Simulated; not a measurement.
Input:

Input:
```yaml
crystal:
  periodic: [false, false, false]
  atoms:
    - {symbol: C, position_ang: [-0.43645437, 0.17143429, 0.12164125]}
    - {symbol: N, position_ang: [0.67544959, -0.26530887, -0.18824998]}
    - {symbol: H, position_ang: [-1.41011651, -0.44169056, 0.22509177]}
    - {symbol: H, position_ang: [-0.69930434, 1.27024694, 0.36281065]}
basis:
  gaussian:
    orbitals: def2-SVP
hamiltonian:
  xc: {name: PBE0}
total_charge: -1
```

Problem. Predict the final energy.

Solution. -93.78624 Eh (PBE0/def2-SVP). The basis has 38 functions.
